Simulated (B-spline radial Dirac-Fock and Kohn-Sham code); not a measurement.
The computed values come from a radial atomic solver: ΔSCF Dirac-Fock with Breit, self-energy and vacuum polarisation, finite nucleus, configuration average. Free atoms and ions in their tabulated ground configurations, energies from the vacuum level.

Question: Order these levels by binding energy, lowest first.
A. Sg⁶⁺ 6p1/2
B. Ta⁶⁺ 5p3/2
C. Ag³⁺ 4s
D. Zr⁺ 3d3/2
E. Bi⁺ 4f5/2
F. Ho⁴⁺ 4d3/2

Answer: B (119.1 eV), A (136.7 eV), C (152.0 eV), E (178.1 eV), D (198.4 eV), F (236.1 eV).
